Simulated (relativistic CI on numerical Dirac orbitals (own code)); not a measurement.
**Slater and spin-orbit integrals, Mt XIV**

Calculated at this level of theory: Dirac-Coulomb-Breit CI, KLI orbitals optimised for each configuration, model QED (radiative potential, 1s self-energy scaled to tabulated hydrogen-like ionisation energies), unscaled Slater integrals (own radial code, finite nucleus).

Slater integrals F^k, G^k are unscaled and averaged over j, outside the closed core [Xe] 4f14 5d10; ζ comes from projecting the Hamiltonian with its Breit term on Σ l·s of the shell.

- 5f10.6s2.6p6: F^2(5f,5f) = 141360, F^4(5f,5f) = 95002, F^6(5f,5f) = 70914, ζ(5f) = 12282 cm⁻¹; <r>(5f) = 0.7205, <r^2>(5f) = 0.5964 (bohr units).
- 5f12.6s2.6p4: F^2(5f,5f) = 139140, F^4(5f,5f) = 93367, F^6(5f,5f) = 69621, ζ(5f) = 11539, F^2(6p,6p) = 96788, F^2(5f,6p) = 87902, G^2(5f,6p) = 43567, G^4(5f,6p) = 35201, ζ(6p) = 239050 cm⁻¹; <r>(5f) = 0.7316, <r^2>(5f) = 0.6155, <r>(6p) = 1.106, <r^2>(6p) = 1.362 (bohr units).
- 5f11.6s2.6p5: F^2(5f,5f) = 140250, F^4(5f,5f) = 94185, F^6(5f,5f) = 70268, ζ(5f) = 11910, F^2(5f,6p) = 88297, G^2(5f,6p) = 43307, G^4(5f,6p) = 35091, ζ(6p) = 242880 cm⁻¹; <r>(5f) = 0.726, <r^2>(5f) = 0.6058, <r>(6p) = 1.1, <r^2>(6p) = 1.347 (bohr units).

Averages of the first 9 configurations, taken without configuration mixing, which lowers the lowest level and can move excited configurations by several eV; other configurations of the list can lie among them:

```tsv
Configuration	Parity	States	Average energy above the lowest level (eV)
5f10.6s2.6p6	even	1001	68.6
5f12.6s2.6p4	even	1365	37.4
5f11.6s2.6p5	even	2184	51.8
5f12.6p6	even	91	182.9
5f11.6s.6p6	odd	728	124.7
5f12.6s.6p5	odd	1092	108.0
5f11.6s2.6p4.7s	odd	10920	147.7
5f11.6s.6p5.7s	even	8736	220.1
5f11.6p6.7s	odd	728	296.8
```

The calculation behind this took 2.5 s (wall time) on one thread (processor not recorded).
